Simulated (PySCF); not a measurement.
# Spinor energies of U⁸⁴⁺ (uranium, charge +84)

Start: [He] 2s2 2p4; 2p1/2 filled at m_j = -1/2, +1/2; 2p3/2 filled at m_j = +1/2, +3/2. Calculated with PySCF 2.14 in an uncontracted even-tempered set (16 s from 82 bohr⁻², ratio 2.4; 13 p from 110 bohr⁻², ratio 2.4; 5 d from 350 bohr⁻², ratio 2.6; 4 f from 530 bohr⁻², ratio 2.6): generalised Hartree-Fock with the X2C-1e Hamiltonian and a Gaussian nucleus; one run each with spin-orbit coupling (SO) switched off, then screened by Boettger's factors.

| spinor shell | electrons | ε, spin-free (eV) | ε, screened SO (eV) | weight of nominal j (screened SO) | rms radius, screened SO (bohr) |
| --- | --- | --- | --- | --- | --- |
| 1s1/2 | 2 | -126145.9 | -126026.8 | 1.000 | 0.0152 |
| 2s1/2 | 2 | -30760.8 | -30725.6 | 1.000 | 0.0605 |
| 2p1/2 | 2 | -27251.2 | -30178.1 | 1.000 | 0.0505 |
| 2p3/2 | 2 | -27251.2 | -26183.5 | 1.000 | 0.0593 |

```csv
quantity,spin-free,screened SO
E (hartree),-16138.78723,-16280.02492
M_J,2,2
⟨J²⟩,6.000,6.000
⟨L²⟩,2.000,3.358
⟨S²⟩,2.000,1.392
```

Each row is a mean over spinors that exchange with the open shell spreads.

Breit and QED terms are absent; they matter most for the inner s and p1/2 levels.

Densities and radii are taken from the X2C orbitals without a picture-change correction, which distorts them close to the nucleus.

Without spin-orbit coupling the j labels of p, d and f shells carry no meaning; the spin-free column gives the mean over the occupied spinors of each nl shell.

Of two timed runs behind this, the shorter took 4 s of wall time and the longer 9.9 s, on one thread of AMD EPYC 7R43. The hosts were shared with other jobs. Work shared with other runs, such as the integrals, isn't counted.
